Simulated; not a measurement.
Values are calculated unless marked as measured or tabulated.
Species: Fr. Configuration: [Rn] 6d0.5 7s0.5 (fractional occupations, a model configuration).

Code: a radial shooting solver on a logarithmic mesh with Libxc functionals. Model: scalar-relativistic Kohn-Sham, PBEsol, spin-polarised, spherical densities, point nucleus; open shells are filled with parallel spins first (spin-orbit coupling, left out, can overturn this in heavy ions).

Energy parts (eV):
total: -659941.13
kinetic: 760391.19
electron-nucleus: -1658493.14
Hartree: 249636.38
exchange-correlation: -11475.56

Orbitals (lengths in bohr, moments of r in powers of bohr):
orbital  occ.  eigenvalue (eV)       <r^4>
1s up       1        -101387.0   2.618e-07
1s down     1        -101387.0   2.618e-07
2s up       1        -18547.87  0.00003684
2s down     1        -18547.87  0.00003684
2p up       3        -15673.21  0.00003196
2p down     3        -15673.21  0.00003196
3s up       1        -4575.202    0.001309
3s down     1        -4575.201    0.001309
3p up       3        -3765.473    0.001507
3p down     3        -3765.472    0.001507
3d up       5        -3003.803    0.001158
3d down     5        -3003.801    0.001158
4s up       1        -1106.714     0.02744
4s down     1        -1106.712     0.02744
4p up       3        -841.7980     0.03743
4p down     3        -841.7962     0.03743
4d up       5        -555.4110     0.04842
4d down     5        -555.4089     0.04842
4f up       7        -244.4541     0.06425
4f down     7        -244.4517     0.06425
5s up       1        -222.0199      0.5583
5s down     1        -222.0144      0.5583
5p up       3        -143.7331      0.9437
5p down     3        -143.7267      0.9437
5d up       5         -57.8408       2.346
5d down     5         -57.8329       2.345
6s up       1         -28.7582       17.93
6s down     1         -28.7265       17.75
6p up       3         -12.5098       53.69
6p down     3         -12.3977       51.71
6d up     0.5          -0.5083        8226
7s up     0.5          -2.4975        1792

The highest occupied level is 6d up at -0.508 eV. The density falls to 0.001 e/bohr^3 at r = 4.73 bohr.

The run behind this took 0.38 s of wall time on one thread (processor not recorded).
